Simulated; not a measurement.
Stretching the O4–H5 bond in GaH5O2 (SMILES O.[OH][GaH2]) (multiplicity 1 held, fragments rigid). Energies count from the point at 0.961 Å.
Geometry at that point (charge 0, multiplicity 1):
```xyz
8

Ga     0.468    -0.260    -0.164
H      0.858    -1.557     0.621
H      1.422     0.769    -0.858
O     -1.265    -0.207    -0.820
H     -1.732    -1.046    -0.785
O     -0.441     1.072     1.325
H     -1.266     0.982     0.804
H     -0.162     1.994     1.264
```

U- levels take the lowest unrestricted solution at each point, which mixes spins at long bonds. Active spaces are followed from a long bond inwards. Levels need not reach the same state.

Cores are frozen in the correlated methods. Filled d and f shells under p-block atoms count as core.

Programs: an electronic-structure code (Gaussian orbitals). Values without a source in brackets are computed.

Estimate the energy at R = 3.075 Å that U-HF/cc-pVDZ returns for this input.

3.63 eV

Give the energy at R = 3.075 Å at the level FIC-MRCISD+Q on CASSCF(4,3)/cc-pVDZ.

4.92 eV

Predict the energy at R = 3.075 Å from SC-NEVPT2 on CASSCF(4,3)/cc-pVDZ.

5.14 eV

Doubts at one or more of the structures used: a spin-contaminated determinant (U-HF/cc-pVDZ); active orbitals that take no part (SC-NEVPT2 on CASSCF(4,3)/cc-pVDZ, FIC-MRCISD+Q on CASSCF(4,3)/cc-pVDZ).

The program is an electronic-structure code.
